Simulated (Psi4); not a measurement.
C5H5In, charge -1, doublet, at the geometry of the source list (a state made from the parent by changing its charge; the spin is typed, not shown lowest) (core potentials on In) (a gas-phase anion, which may not be bound at this level); PBE/def2-SV(P) in Psi4 1.11.

Psi4 was given this input:
```
memory 2 GB

molecule {
-1 2
  In    1.50180000    0.15170000   -1.54640000
  C     0.36990000   -1.04090000    0.48350000
  C    -0.63820000   -0.90110000   -0.48390000
  C    -0.91920000    0.46900000   -0.62320000
  C    -0.08390000    1.17480000    0.25720000
  C     0.71380000    0.24120000    0.94120000
  H     0.72700000   -1.97450000    0.89300000
  H    -1.19070000   -1.70740000   -0.94410000
  H    -1.72360000    0.89110000   -1.20750000
  H    -0.13520000    2.23310000    0.46670000
  H     1.37820000    0.46310000    1.76370000
}

set basis def2-sv(p)
set reference uks

energy('pbe')
print_variables()
```

Output, abridged:

```
   => Loading Basis Set <=

    Name: DEF2-SV(P)
    Role: ORBITAL
    Keyword: BASIS

    !!!  WARNING: ECP capability is in beta. Please check occupations closely.  !!!

         ---------------------------------------------------------
                                   SCF
               by Justin Turney, Rob Parrish, Andy Simmonett
                          and Daniel G. A. Smith
                              UKS Reference
         ---------------------------------------------------------

  ==> Geometry <==

    Molecular point group: c1
    Full point group: C1

    Geometry (in Angstrom), charge = -1, multiplicity = 2:

       Center              X                  Y                   Z               Mass
    ------------   -----------------  -----------------  -----------------  -----------------
         IN           0.585288925052     0.059161930734    -0.602710331286   114.903878776000
         C           -0.546611074948    -1.133438069266     1.427189668714    12.000000000000
         C           -1.554711074948    -0.993638069266     0.459789668714    12.000000000000
         C           -1.835711074948     0.376461930734     0.320489668714    12.000000000000
         C           -1.000411074948     1.082261930734     1.200889668714    12.000000000000
         C           -0.202711074948     0.148661930734     1.884889668714    12.000000000000
         H           -0.189511074948    -2.067038069266     1.836689668714     1.007825032230
         H           -2.107211074948    -1.799938069266    -0.000410331286     1.007825032230
         H           -2.640111074948     0.798561930734    -0.263810331286     1.007825032230
         H           -1.051711074948     2.140561930734     1.410389668714     1.007825032230
         H            0.461688925052     0.370561930734     2.707389668714     1.007825032230

  Running in c1 symmetry.

  Rotational constants: A =      0.15103  B =      0.05992  C =      0.05991 [cm^-1]
  Rotational constants: A =   4527.80686  B =   1796.28419  C =   1796.09308 [MHz]
  Nuclear repulsion =  294.312630923529355

  Charge       = -1
  Multiplicity = 2
  Electrons    = 57
  Nalpha       = 29
  Nbeta        = 28

  ==> Algorithm <==

  SCF Algorithm Type is DF.
  DIIS enabled.
  MOM disabled.
  Fractional occupation disabled.
  Guess Type is SAD.
  Energy threshold   = 1.00e-06
  Density threshold  = 1.00e-06
  Integral threshold = 1.00e-12

  ==> Primary Basis <==

  Basis Set: DEF2-SV(P)
    Blend: DEF2-SV(P)
[...]
      Ntotal   =   56.9999879865 ; deviation = -1.201e-05

   @Spin Contamination Metric:   1.611961582E-03
   @S^2 Expected:                7.500000000E-01
   @S^2 Observed:                7.516119616E-01
   @S   Expected:                5.000000000E-01
   @S   Observed:                5.000000000E-01

    Orbital Energies [Eh]
    ---------------------

    Alpha Occupied:

[...]
    Alpha Virtual:

[...]
    Beta Occupied:

[...]
      28A     -0.031251

    Beta Virtual:

[...]
    Final Occupation by Irrep:
              A
    DOCC [    28 ]
    SOCC [     1 ]
    NA   [    29 ]
    NB   [    28 ]

  @DF-UKS Final Energy:  -383.24724378674750

   => Energetics <=

    Nuclear Repulsion Energy =            294.3126309235293547
    One-Electron Energy =               -1189.4316828218675255
    Two-Electron Energy =                 557.5320867712077870
    DFT Exchange-Correlation Energy =     -45.6602786596171413
    Empirical Dispersion Energy =           0.0000000000000000
    VV10 Nonlocal Energy =                  0.0000000000000000
    Total Energy =                       -383.2472437867475037

  UHF NO Occupations:
  HONO-2 :   27  A 1.9998930
  HONO-1 :   28  A 1.9993957
  HONO-0 :   29  A 1.0000000
  LUNO+0 :   30  A 0.0006043
  LUNO+1 :   31  A 0.0001070
  LUNO+2 :   32  A 0.0000496
  LUNO+3 :   33  A 0.0000165

Computation Completed

Properties will be evaluated at   0.000000,   0.000000,   0.000000 [a0]

Properties computed using the SCF density matrix

 Multipole Moments:

 ------------------------------------------------------------------------------------
     Multipole            Electronic (a.u.)      Nuclear  (a.u.)        Total (a.u.)
 ------------------------------------------------------------------------------------

 L = 1.  Multiply by 2.5417464519 to convert [e a0] to [Debye]
 Dipole X            :         44.9358470          -45.4984072           -0.5625602
 Dipole Y            :          4.5401545           -4.5977639           -0.0576094
 Dipole Z            :        -46.2716602           46.8516424            0.5799823
 Magnitude           :                                                    0.8100446

 ------------------------------------------------------------------------------------

  Variable Map:
  ----------------------------------------------------------------------------
[...]
  Array Variable Map:
  ----------------------------------------------------------------------------
[...]
[...]
```
